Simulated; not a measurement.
The input (input.yaml):

```yaml
crystal:
  periodic: [false, false, false]
  atoms:
    - { symbol: Al, position_ang: [0.0, 0.0, 0.0] }
    - { symbol: "N", position_ang: [0.0, 0.0, 1.92] }
    - { symbol: H, position_ang: [-0.877, -0.2713, 2.45] }
    - { symbol: H, position_ang: [0.877, 0.2713, 2.45] }
    - { symbol: O, position_ang: [1.5415, 0.0, -0.89] }
    - { symbol: Si, position_ang: [2.3874, -1.376, -1.352] }
    - { symbol: H, position_ang: [1.4599, -2.3514, -1.9176] }
    - { symbol: H, position_ang: [3.3882, -1.0195, -2.3535] }
    - { symbol: H, position_ang: [3.0504, -1.9546, -0.187] }
    - { symbol: O, position_ang: [-1.5415, 0.0, -0.89] }
    - { symbol: Si, position_ang: [-2.6907, -1.2238, -0.8267] }
    - { symbol: H, position_ang: [-2.2881, -2.2198, 0.162] }
    - { symbol: H, position_ang: [-3.9833, -0.6595, -0.4496] }
    - { symbol: H, position_ang: [-2.8007, -1.8572, -2.1376] }
basis:
  gaussian: { orbitals: "6-31G" }
hamiltonian:
  xc: pbe
relax:
  f_tol: 0.02
  max_steps: 40
```

Run as:

```bash
$ dft run input.yaml --threads 1 --pin off --max-ram 2048MiB --backend cpu --events-out ev --progress --plain --runs-dir out
```

Hardware: 1 thread of Arm Neoverse V1, with other jobs on the host.

Task: Roughly how long does this run take, and how much memory?

Result: 86 s, with a peak of 0.15 GiB, for 13 ionic steps.
